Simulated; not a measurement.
Relaxation of CH6Cl2Si2 (intended: SMILES [SiH3]C([SiH3])(Cl)Cl; positions of C2 and Cl4 exchanged). Method: PBE0/def2-TZVP, restricted.

Input:
```yaml
crystal:
  periodic: [false, false, false]
  atoms:
    - { symbol: Si, position_ang: [1.3817, 0.7244, 0.0349] }
    - { symbol: C, position_ang: [0.7135, -2.1414, -0.4126] }
    - { symbol: Si, position_ang: [-1.4604, -0.3041, 0.4578] }
    - { symbol: Cl, position_ang: [0.0906, -0.4834, -0.5667] }
    - { symbol: Cl, position_ang: [-0.2844, -0.1483, -2.2721] }
    - { symbol: H, position_ang: [0.8694, 2.0969, -0.0933] }
    - { symbol: H, position_ang: [2.6013, 0.5806, -0.7737] }
    - { symbol: H, position_ang: [1.695, 0.448, 1.4449] }
    - { symbol: H, position_ang: [-2.4746, -1.2562, -0.0185] }
    - { symbol: H, position_ang: [-1.9788, 1.0662, 0.3305] }
    - { symbol: H, position_ang: [-1.1532, -0.5827, 1.8687] }
basis:
  gaussian: { orbitals: def2-TZVP }
hamiltonian:
  xc: pbe0
magnetization:
  spin_polarized: false
relax:
  f_tol: 0.004
  max_steps: 150
  escape_saddle: false
```

Output:

```
[...]
integrals: 0.17 GiB planned
1516 factors; their error is unknown
mean field: 1.41 GiB planned
mean field -41914.85933904 eV, -1540.3426697975 hartree, gradient 1.0e-5 eV, S^2 0.000000; 0 other end points of the search recorded, 0 dependent functions left out
the calculation of the forces begins
reference -41914.85938112 eV, -1540.3426713442 hartree; 37, 37 occupied and 178, 178 virtual orbitals, 1516 factors
relax step 146: F+E_penalty+E_count = -41914.85933904 eV  Δ(F+E_penalty+E_count) = -8.955e-5 eV  max|allowed force component| = 1.442e-2 eV/Å  Δτ_max = 0.0404 Å  (39 SCF iters, accepted)
these checks for a lower state are left out or cut short: starts, cluster_reference, orbital_swaps, neighbouring_geometries, increment
integrals: 0.17 GiB planned
1516 factors; their error is unknown
mean field: 1.41 GiB planned
mean field evaluation 1024: about -41914.8593 eV, gradient 1.8e-1 eV
mean field -41914.85932237 eV, -1540.3426691850 hartree, gradient 2.3e-5 eV, S^2 0.000000; 0 other end points of the search recorded, 0 dependent functions left out
the calculation of the forces begins
reference -41914.85936425 eV, -1540.3426707242 hartree; 37, 37 occupied and 178, 178 virtual orbitals, 1516 factors
relax step 147: F+E_penalty+E_count = -41914.85932237 eV  Δ(F+E_penalty+E_count) = +1.667e-5 eV  max|allowed force component| = 3.661e-2 eV/Å  Δτ_max = 0.0862 Å  (38 SCF iters, rejected (line search))
these checks for a lower state are left out or cut short: starts, cluster_reference, orbital_swaps, neighbouring_geometries, increment
integrals: 0.17 GiB planned
1516 factors; their error is unknown
mean field: 1.41 GiB planned
mean field -41914.85941832 eV, -1540.3426727112 hartree, gradient 2.6e-5 eV, S^2 0.000000; 0 other end points of the search recorded, 0 dependent functions left out
the calculation of the forces begins
reference -41914.85946032 eV, -1540.3426742545 hartree; 37, 37 occupied and 178, 178 virtual orbitals, 1516 factors
relax step 148: F+E_penalty+E_count = -41914.85941832 eV  Δ(F+E_penalty+E_count) = -7.929e-5 eV  max|allowed force component| = 1.576e-2 eV/Å  Δτ_max = 0.0420 Å  (38 SCF iters, accepted)
these checks for a lower state are left out or cut short: starts, cluster_reference, orbital_swaps, neighbouring_geometries, increment
integrals: 0.17 GiB planned
1516 factors; their error is unknown
mean field: 1.41 GiB planned
mean field -41914.85935344 eV, -1540.3426703270 hartree, gradient 1.4e-5 eV, S^2 0.000000; 0 other end points of the search recorded, 0 dependent functions left out
the calculation of the forces begins
reference -41914.85939529 eV, -1540.3426718650 hartree; 37, 37 occupied and 178, 178 virtual orbitals, 1516 factors
relax step 149: F+E_penalty+E_count = -41914.85935344 eV  Δ(F+E_penalty+E_count) = +6.488e-5 eV  max|allowed force component| = 3.280e-2 eV/Å  Δτ_max = 0.0495 Å  (39 SCF iters, rejected (line search))
these checks for a lower state are left out or cut short: starts, cluster_reference, orbital_swaps, neighbouring_geometries, increment
integrals: 0.17 GiB planned
1516 factors; their error is unknown
mean field: 1.41 GiB planned
mean field -41914.85944777 eV, -1540.3426737933 hartree, gradient 2.4e-5 eV, S^2 0.000000; 0 other end points of the search recorded, 0 dependent functions left out
the calculation of the forces begins
reference -41914.85948970 eV, -1540.3426753344 hartree; 37, 37 occupied and 178, 178 virtual orbitals, 1516 factors
relax step 150: F+E_penalty+E_count = -41914.85944777 eV  Δ(F+E_penalty+E_count) = -2.945e-5 eV  max|allowed force component| = 1.503e-2 eV/Å  Δτ_max = 0.0246 Å  (39 SCF iters, accepted)
Unfinished report: …
this run last wrote the structure of step 150 to last_step.txt
Error: geometry relaxation did not converge after 150 steps: max|allowed force component| = 1.50e-2 eV/Å (threshold 4.0e-3). Raise `relax.max_steps` over both its present limit and 150, loosen `relax.f_tol`, or start from a geometry closer to equilibrium. Where this run's directory can be resumed (`checkpoint.write`), a resume goes on for up to `relax.max_steps` more
```

The run did not converge; its last values are not results. Cause: geometry relaxation did not converge after 150 steps: max|allowed force component| = 1.50e-2 eV/Å (threshold 4.0e-3). Raise `relax.max_steps` over both its present limit and 150, loosen `relax.f_tol`, or start from a geometry closer to equilibrium. Where ….
